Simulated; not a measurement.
A set of 12 reactions (redistribution), with CCSD(T)/CBS values in kJ/mol:

```
                                                                                   reaction      ΔE
          `O[Si](O)(F)[SiH3]` + `N[CH2][GeH2][NH2]` → `N[Si](O)(O)F` + `N[CH2][GeH2][SiH3]`  -103.3
                  `O[SiH2][GeH2][OH]` + `CN(C)[SiH3]` → `[OH][GeH2][SiH3]` + `CN(C)[SiH2]O`   -33.9
                  `[F][Zn][O][SiH3]` + `C[O][Sn][S]C` → `C[S][Sn][O][SiH3]` + `C[O][Zn][F]`    -1.2
                   `BC=O` + `[SiH3][N]([SiH3])[GeH3]` → `BN([SiH3])[SiH3]` + `O=[CH][GeH3]`   -93.2
                  `CBO[SiH](O)F` + `C[SiH](F)[GeH3]` → `CB[SiH](C)F` + `O[SiH](F)[O][GeH3]`   136.8
`[SiH3][CH2][AlH][CH2]Cl` + `C[O][AlH][NH2]` → `[NH2][AlH][CH2][SiH3]` + `C[O][AlH][CH2]Cl`     1.6
                    `[F][Ge]([F])([Cl])[Br]` + `CNBBr` → `[F][Ge]([F])([Br])[Br]` + `CNBCl`   -12.1
                    `O[SiH2]O[SiH]1C=C1` + `F[SiH2]Cl` → `F[SiH]1C=C1` + `O[SiH2]O[SiH2]Cl`    -6.7
                      `CN[Si](F)(F)NC` + `CO[SiH](O)Br` → `CN[Si](F)(F)OC` + `CN[SiH](O)Br`     7.7
              `[CH3][GeH]([CH3])[CH3]` + `C#C[Se]BF` → `C#[C][GeH]([CH3])[CH3]` + `C[Se]BF`   -36.0
              `O[SiH](F)[Si](O)(O)O` + `CCO[SiH2]N` → `CCO[Si](O)(O)O` + `N[SiH2][SiH](O)F`   -13.1
                       `[SH][Mg][SH]` + `[SiH3]O[SiH2]S` → `[SiH3][O][Mg][SH]` + `S[SiH2]S`    33.4
```

Program: an electronic-structure code. Geometries: PBE0-D4/def2-TZVP. ΔE: electronic, gas phase. CCSD(T)/CBS is the MP2 limit (def2-TZVPP, def2-QZVPP) plus CCSD(T) − MP2 in def2-TZVPP, frozen cores. This one scheme is used for every species. DFT in def2-TZVPP. B3LYP here is the variant with VWN-RPA as its local correlation; programs differ in this. Elements past krypton have def2 core potentials. For Br, Ge, Mg, Se, Sn outer-core shells are correlated without core-valence functions, which leaves a few kJ/mol of doubt a bond. Scalar relativity is left out up to krypton. Each species was taken in one conformer, which may not be the lowest. Close contacts that the SMILES don't draw, and that count in the energies: Cl···Al 2.48 Å in `[SiH3][CH2][AlH][CH2]Cl`; Cl···Al 2.55 Å in `C[O][AlH][CH2]Cl`.

Give the mean, mean absolute and largest difference (level minus CCSD(T)/CBS, kJ/mol) for: PBE-D4, r2SCAN-D4, B3LYP-D4, PBE, PBE0, MP2/def2-TZVPP, SCS-MP2/def2-TZVPP, CCSD/def2-TZVPP, CCSD(T)/def2-TZVPP, HF/def2-QZVPP, SCS-MP2/def2-QZVPP, HF/CBS(def2), MP2/CBS(def2), CCSD/CBS(def2). (Estimate.)

The program gave:
```tsv
level	mean	mean absolute	largest
PBE-D4	0.8	3.6	8.8
r2SCAN-D4	-0.1	2.4	5.1
B3LYP-D4	0.1	3.2	6.6
PBE	0.9	4.3	10.4
PBE0	0.2	2.7	-6.6
MP2/def2-TZVPP	0.4	1.2	3.2
SCS-MP2/def2-TZVPP	0.3	1.7	-7.5
CCSD/def2-TZVPP	-0.4	1.6	6.1
CCSD(T)/def2-TZVPP	-0.1	1.3	4.8
HF/def2-QZVPP	-0.3	5.1	18.4
SCS-MP2/def2-QZVPP	0.4	1.6	-6.6
HF/CBS(def2)	-0.3	5.1	18.2
MP2/CBS(def2)	0.6	1.5	3.6
CCSD/CBS(def2)	-0.2	0.8	-2.4
```

The largest T1 diagnostic in the set is 0.021, for `BC=O` (customary mark 0.02).

CCSD(T)/CBS is a level of theory with its own doubt, and the functionals carry their triple-zeta basis error, so these figures describe this set and don't rank the functionals.

Wall-clock times of runs on species here (5 to 15 atoms): PBE-D4/def2-TZVPP single point (48 runs), 0.95 to 17 s each on 2 to 4 threads, plus one NVIDIA H100 GPU for 6 of the runs; r2SCAN-D4/def2-TZVPP single point (48 runs), 1.7 to 43 s each on 2 to 4 threads, plus one NVIDIA H100 GPU for 6 of the runs; B3LYP-D4/def2-TZVPP single point (48 runs), 1.4 to 22 s each on 2 to 4 threads, plus one NVIDIA H100 GPU for 6 of the runs; CCSD(T)/def2-QZVPP single point (3 runs), 14 s to 2.1 min each on 2 to 4 threads, plus one NVIDIA H100 GPU for 2 of the runs; PBE0-D4/def2-TZVP relaxation (48 runs), 10 s to 6.3 min each on 2 to 4 threads, plus one NVIDIA H100 GPU for 9 of the runs; PBE0-D4/def2-TZVP vibrational analysis (28 runs), 21 s to 4 min each on 2 to 4 threads. They ran on various AMD EPYC, Arm Neoverse and Intel Xeon processors (where recorded). Some hosts and some GPUs were shared, so the times are rough. The program was a development build.
